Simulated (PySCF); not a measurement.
One of the candidates below gave these computed data.

All candidates are C6H8F4.

| technique | computed result |
| --- | --- |
| NMR, other nuclei | isotropic shieldings of nuclei other than C and H, by class: 254 (3 F), 414 (1 F) ppm [GIAO PBE0/pcSseg-1] |
| 1H NMR | chemical shifts (computed TMS as zero) by class: 5.99 (1 H), 5.21 (2 H), 3.13 (2 H), 1.95 (3 H) ppm [GIAO PBE0/pcSseg-1] |
| 13C NMR | chemical shifts (computed TMS as zero) by class: 146.8 (1 C), 135.3 (1 C), 129.9 (1 C), 85.4 (1 C), 39.0 (1 C), 26.7 (1 C) ppm [GIAO PBE0/pcSseg-1] |
| Dipole | 2.67 D [PBE0/pcSseg-1] |
| Rotational structure | rotational constants A, B, C: 2.142, 0.717, 0.619 GHz [GFN2-xTB] |

Electronic properties: PySCF, gas phase, density fitting. Levels stand in brackets. The structure is a single GFN2-xTB conformer in the gas phase; no vibrational or solvent corrections. Each NMR value is the plain mean over a class of atoms that symmetry, rotation or inversion makes alike.

Task: Which candidate is it?
A. `FC(F)[C@H]1C[C@@H](F)[C@@H](F)C1`
B. `FC/C=C/CCC(F)(F)F`
C. `C/C(=C/CC(F)(F)F)CF`

Result: C. It is `C/C(=C/CC(F)(F)F)CF`. Numbering: `[CH3:1]/[C:2](=[CH:3]/[CH2:4][C:5]([F:6])([F:7])[F:8])[CH2:9][F:10]`. Its formula, C6H8F4, gives 1 degree of unsaturation: 0 rings and 1 π bond in the structure found. 6 carbons fall into 6 classes; from least to most shielded: fully substituted alkene carbon [C2] (146.8 ppm), CF3 carbon [C5] (135.3 ppm), alkene CH carbon [C3] (129.9 ppm), sp3 C–F carbon [C9] (85.4 ppm), allylic carbon [C4] (39.0 ppm), allylic carbon [C1] (26.7 ppm). Hydrogen classes from least to most shielded: 1 H on an alkene CH carbon, C3 (5.99 ppm), 2 H on an sp3 C–F carbon, C9 (5.21 ppm, a mean of values up to 0.6 ppm apart in this geometry), 2 H on an allylic carbon, C4 (3.13 ppm, a mean of values up to 0.6 ppm apart in this geometry), 3 H on an allylic carbon, C1 (1.95 ppm). The other shieldings belong to: 254 ppm, fluorine of a CF3 group [F6/F7/F8]; 414 ppm, alkyl fluorine [F10]. The optimised geometry has point group C1 and is an asymmetric top.

The others, at the same levels:
- `FC/C=C/CCC(F)(F)F` fails: its computed 13C shifts are 135.8 (1 C), 135.6 (1 C), 133.8 (1 C), 85.9 (1 C), 39.9 (1 C), 31.9 (1 C) ppm, 1H shifts are 6.10 (1 H), 5.74 (1 H), 5.30 (2 H), 2.48 (2 H), 2.09 (2 H) ppm and rotational constant A is 3.639 GHz (against 2.142 GHz).
- `FC(F)[C@H]1C[C@@H](F)[C@@H](F)C1` fails: it has 4 carbon classes against 6; its computed 13C shifts are 126.3 (1 C), 97.4 (2 C), 42.4 (1 C), 32.6 (2 C) ppm, 1H shifts are 6.05 (1 H), 5.05 (2 H), 2.43 (1 H), 2.17 (2 H), 2.12 (2 H) ppm and rotational constant A is 2.297 GHz (against 2.142 GHz).

Each candidate is one conformer, not necessarily the lowest. The conformers computed, where there is a choice (atom-mapped SMILES and torsion angles):
- `[CH3:1]/[C:2](=[CH:3]/[CH2:4][C:5]([F:6])([F:7])[F:8])[CH2:9][F:10]`: C2–C3–C4–C5 -121°, C3–C4–C5–F6 -178°, C1–C2–C9–F10 129°
- `[F:1][CH2:2]/[CH:3]=[CH:4]/[CH2:5][CH2:6][C:7]([F:8])([F:9])[F:10]`: F1–C2–C3–C4 1°, C3–C4–C5–C6 117°, C4–C5–C6–C7 180°, C5–C6–C7–F8 60°

The conformers of `FC(F)[C@H]1C[C@@H](F)[C@@H](F)C1` aren't listed.

Run times: 3 timed runs behind this (PBE0/pcSseg-1 NMR shielding; inputs of 18 atoms) needed 33 to 70 s of wall time each, on one thread of Arm Neoverse N1 (where recorded). Some hosts were shared with other jobs.
